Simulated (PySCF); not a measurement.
Cost against size for one kind of job: GIAO PBE0/pcSseg-1 NMR shielding, non-relativistic, gas phase in PySCF 2.14.0, density-fitted response routines; work: shieldings, charges and field gradients. Hardware: Arm Neoverse V2, one thread, on a shared host. Times come from a shared host and carry two figures at best.

```csv
species (SMILES),atoms,electrons,basis functions,SCF cycles,wall time
[Na][Br],2,46,57,10,1.8 s
PBCl,6,40,80,12,?
[H]/P=C(/F)C=C,9,46,112,14,6.9 s
N#C/C=C(\F)OC(F)F,11,68,163,15,16 s
N#CCPC(F)=C(F)F,12,76,175,14,?
CC(C)(C)[O][GaH][F],17,82,193,12,33 s
CCCC[C@@](C)([S-])C#N,21,78,220,14,?
C#C[Si@]([SiH3])(P)N([SiH3])[SiH3],20,102,231,14,50 s
CS[C@@H](C)[GeH2][C]#C[SiH3],20,104,234,13,58 s
CC[S@](=O)CCB(C)C,24,80,235,14,47 s
CN[Si@H](C[SiH2]C#N)[SiH2]N,22,94,239,14,73 s
CC#C[Si@]([SiH3])(C#N)[Se][SiH3],18,116,243,13,65 s
```

Q: Estimate the withheld figures.

A: `PBCl`: 3.0 s; `N#CCPC(F)=C(F)F`: 19 s; `CCCC[C@@](C)([S-])C#N`: 42 s.

Q: With all rows, how does the wall time grow with the number of basis functions N?

A: A straight line through log(time) against log(N) has slope 2.6 between N = 57 and 243, and the rows scatter about it by a factor of about 1.2 (standard error of the fit). This is a fit to these rows, whose iteration counts differ, not the method's formal scaling.
